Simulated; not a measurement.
A set of 12 reactions (group exchange), with CCSD(T)/CBS values in kJ/mol:

| reaction | ΔE |
| --- | --- |
| `C[SiH2][AsH]O` + SiH₄ → `O[AsH][SiH3]` + `C[SiH3]` | 5.5 |
| `C=[CH][GeH2][CH2]F` + `[SiH3]I` → `C=[CH][GeH2][SiH3]` + `FCI` | 87.0 |
| `C[SiH]1[BH][AlH]1` + `C=O` → `O=C[SiH]1[BH][AlH]1` + CH₄ | -31.3 |
| `COC(O)[SeH]` + `SC1=NC1` → `[SeH]C1=NC1` + `COC(O)S` | -1.0 |
| `N[SiH2][AlH2]` + `OB[SiH3]` → `OB[SiH2][AlH2]` + `N[SiH3]` | -18.9 |
| `C[SiH]1[O][Al]1[TeH]` + `FC1CO1` → `FC1([TeH])CO1` + `C[SiH]1[O][AlH]1` | 171.7 |
| `NB[SiH2][SeH]` + `N=CO` → `BN` + `N=C(O)[SiH2][SeH]` | 11.6 |
| `N[SiH](Cl)BO` + `BC` → `BC[SiH](N)Cl` + `BO` | -45.0 |
| `[CH3][Ge]([OH])([OH])[F]` + GeH₄ → `[CH3][Ge]([OH])([OH])[GeH3]` + H–F | 59.9 |
| `O[SiH2][SiH2][GeH3]` + `[SiH3][SiH2][SiH2][GeH3]` → `[SiH3][SiH2][SiH2][GeH2][SiH2][GeH3]` + `O[SiH3]` | -33.1 |
| `F[Si]([SiH3])([SiH3])Cl` + CH₄ → `C[Si](F)([SiH3])[SiH3]` + HCl | 106.0 |
| `N=[CH][AlH2]` + `CBC` → `C[B](C)[AlH2]` + `C=N` | 27.4 |

Program: an electronic-structure code. Geometries: PBE0-D4/def2-TZVP. ΔE: electronic, gas phase. CCSD(T)/CBS is the MP2 limit (def2-TZVPP, def2-QZVPP) plus CCSD(T) − MP2 in def2-TZVPP, frozen cores. This one scheme is used for every species. Functionals use def2-TZVPP. B3LYP here is the variant with VWN-RPA as its local correlation; programs differ in this. Elements past krypton have def2 core potentials. For As, Ge, I, Se, Te outer-core shells are correlated without core-valence functions, which leaves a few kJ/mol of doubt a bond. Scalar relativity is left out up to krypton. One conformer a species, not always the lowest. Close contacts that the SMILES don't draw, and that count in the energies: H···Al 1.83 Å in `O=C[SiH]1[BH][AlH]1`.

Give the mean, mean absolute and largest difference (level minus CCSD(T)/CBS, kJ/mol) for: PBE-D4, r2SCAN-D4, PBE0-D4, B3LYP-D4, ωB97X-V, ωB97M-V, B2PLYP, PBE, SCS-MP2/def2-TZVPP, CCSD(T)/def2-TZVPP, MP2/def2-QZVPP, SCS-MP2/def2-QZVPP, MP2/CBS(def2), CCSD/CBS(def2). (An estimate is asked.)

The calculation gave: 
| level | mean | mean absolute | largest |
| --- | --- | --- | --- |
| PBE-D4 | -3.7 | 8.4 | -29.8 |
| r2SCAN-D4 | -1.1 | 5.8 | -28.3 |
| PBE0-D4 | -0.5 | 4.7 | -10.9 |
| B3LYP-D4 | -1.2 | 4.6 | -20.8 |
| ωB97X-V | 2.4 | 3.7 | 14.9 |
| ωB97M-V | 1.3 | 3.0 | 10.4 |
| B2PLYP | 1.3 | 4.3 | -14.1 |
| PBE | -1.8 | 8.7 | -29.0 |
| SCS-MP2/def2-TZVPP | 1.3 | 3.2 | 12.0 |
| CCSD(T)/def2-TZVPP | -0.1 | 1.4 | 6.0 |
| MP2/def2-QZVPP | -0.2 | 3.6 | -8.0 |
| SCS-MP2/def2-QZVPP | 1.5 | 3.4 | 10.1 |
| MP2/CBS(def2) | -0.2 | 4.1 | -7.7 |
| CCSD/CBS(def2) | 2.1 | 2.3 | 10.3 |

The largest T1 diagnostic in the set is 0.020, for `O=C[SiH]1[BH][AlH]1` (customary mark 0.02).

CCSD(T)/CBS is a level of theory with its own doubt, and the functionals carry their triple-zeta basis error, so these figures describe this set and don't rank the functionals.

Wall-clock times of runs on species here (2 to 20 atoms): PBE-D4/def2-TZVPP single point (47 runs), 0.2 to 16 s each on 2 to 8 threads, plus one NVIDIA H100 GPU for 3 of the runs; B3LYP-D4/def2-TZVPP single point (47 runs), 0.25 s to 2.3 min each on 2 to 8 threads, plus one NVIDIA H100 GPU for 3 of the runs; r2SCAN-D4/def2-TZVPP single point (47 runs), 0.5 to 12 s each on 2 to 8 threads, plus one NVIDIA H100 GPU for 3 of the runs; CCSD(T)/def2-QZVPP single point (12 runs), 0.75 s to 9.2 min each on 2 to 4 threads, plus one NVIDIA H100 GPU for one of the runs; PBE0-D4/def2-TZVP relaxation (47 runs), 0.65 to 92 s each on 2 to 8 threads, plus one NVIDIA H100 GPU for 3 of the runs; PBE0-D4/def2-TZVP vibrational analysis (34 runs), 1.2 s to 3.7 min each on 2 to 8 threads. They ran on various AMD EPYC, Arm Neoverse and Intel Xeon processors (where recorded). Some hosts and some GPUs were shared, and the program was a development build.
